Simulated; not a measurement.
Reactions of CH6OSSi, SMILES `OCS[SiH3]`.

Isolated molecules relaxed with PBE0-D4/def2-TZVP; ΔE leaves out vibrations. CBS: MP2 limit from def2 TZ/QZ plus the TZ coupled-cluster correction, frozen cores. This one scheme is used for every species, atoms too. Functionals use def2-TZVPP. Open shells (•) are unrestricted, without spin–orbit coupling. Spin–orbit coupling would lower the free atoms: a little for C, O, S, Si. Bonds to Ge, Sc are less sure, by a few kJ/mol each and by 10 to 20 or more in all where they break to atoms, as the def2 sets lack core-valence functions. Scalar relativity is left out up to krypton. Each species was taken in one conformer, which may not be the lowest. Close contacts that the SMILES don't draw, and that count in the energies: S···Al 2.50 Å in `[AlH2][O]CS[SiH3]`; H···Al 2.00 Å in `C[SiH]([AlH2])N[SiH3]`.

| reaction | PBE-D4 (eV) | CCSD(T)/CBS(def2) (eV) |
| --- | --- | --- |
| `OCS[SiH3]` → C• + 6 H• + O• + S• + Si• | 34.94 | 34.58 |
| `OCS[SiH3]` → `CS[SiH2]O` | -1.76 | -1.93 |
| `OCS[SiH3]` + `[OH][AlH2]` → `[AlH2][O]CS[SiH3]` + H₂O | -0.27 | -0.23 |
| `OCS[SiH3]` + `[SiH3]C1=CN1` → `[SiH3]C1=CN1[SiH3]` + `OCS` | 0.45 | 0.37 |
| `OCS[SiH3]` + `F[C]1=[CH][GeH2]1` → `F[C]1=[CH][GeH]1[SiH3]` + `OCS` | 0.35 | 0.38 |
| `OCS[SiH3]` + `N[SiH3]` → `OCN[SiH3]` + `[SiH3]S` | 0.03 | 0.00 |
| `OCS[SiH3]` + `[OH][Sc]([F])[F]` → `[F][Sc]([F])[O][SiH3]` + `OCS` | -0.30 | -0.52 |
| `OCS[SiH3]` + `C[SiH](N)[AlH2]` → `C[SiH]([AlH2])N[SiH3]` + `OCS` | -0.07 | -0.14 |
| `OCS[SiH3]` → `CO[SiH2]S` | -1.23 | -1.42 |
| `OCS[SiH3]` + `C#COC=N` → `C#CO[SiH3]` + `N=CSCO` | -0.41 | -0.53 |

Largest T1 diagnostic: 0.017, for `[OH][Sc]([F])[F]`.

Wall times of runs on species here (3 to 15 atoms): PBE-D4/def2-TZVPP single point (21 runs), 0.25 to 3.8 s each on 2 to 4 threads, plus one NVIDIA H100 GPU for one of the runs; CCSD(T)/def2-TZVPP single point (21 runs), 0.3 s to 6.4 min each on 2 to 4 threads, plus one NVIDIA H100 GPU for 2 of the runs. They ran on various AMD EPYC, Arm Neoverse and Intel Xeon processors (where recorded). Some hosts and some GPUs were shared, and the program was a development build.
